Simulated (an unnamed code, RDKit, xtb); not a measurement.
System: C₂H₄O, charge 0, multiplicity 1. SMILES: C=CO (vinyl alcohol). Planar anti conformer, with H7 trans to C1 across the C2-O3 bond; the syn conformer is the more stable one.

Atoms: C1, C2, O3, H4, H5, H6, H7. Bonds: C1-C2, C1-H4, C1-H5, C2-O3, C2-H6, O3-H7.

Optimised bond lengths (Å) and angles (degrees) at several levels: UFF with RDKit; GFN1-xTB with xtb; HF/def2-TZVP with the unnamed code; SVWN5/def2-TZVP with the unnamed code; PBE0/def2-TZVP with the unnamed code; wB97X-V/def2-TZVP with the unnamed code; MP2/def2-TZVP with the unnamed code.

```csv
coordinate,UFF,GFN1-xTB,HF/def2-TZVP,SVWN5/def2-TZVP,PBE0/def2-TZVP,wB97X-V/def2-TZVP,MP2/def2-TZVP
C1-C2,1.326,1.324,[?],1.326,1.324,1.324,1.330
C1-H4,1.083,1.080,[?],1.093,1.083,1.084,1.081
C1-H5,1.082,1.078,[?],1.090,1.080,1.082,1.079
C2-O3,1.390,1.363,[?],1.351,1.357,1.366,1.366
C2-H6,1.083,1.091,[?],1.099,1.088,1.089,1.086
O3-H7,1.013,0.964,[?],0.971,0.959,0.960,0.963
C2-C1-H4,120.5,121.8,121.5,121.1,121.5,121.2,121.1
C2-C1-H5,120.2,120.9,119.7,119.8,119.6,119.7,119.3
H4-C1-H5,119.3,117.3,118.8,119.1,118.9,119.1,119.5
C1-C2-O3,120.2,122.0,[?],122.4,122.6,122.3,122.0
C1-C2-H6,120.0,122.4,[?],121.6,121.6,122.0,121.9
```

Some entries are withheld; supply them.


- C1-C2, HF/def2-TZVP: 1.312
- C1-H4, HF/def2-TZVP: 1.073
- C1-H5, HF/def2-TZVP: 1.071
- C2-O3, HF/def2-TZVP: 1.348
- C2-H6, HF/def2-TZVP: 1.076
- O3-H7, HF/def2-TZVP: 0.940
- C1-C2-O3, HF/def2-TZVP: 122.8
- C1-C2-H6, HF/def2-TZVP: 121.5
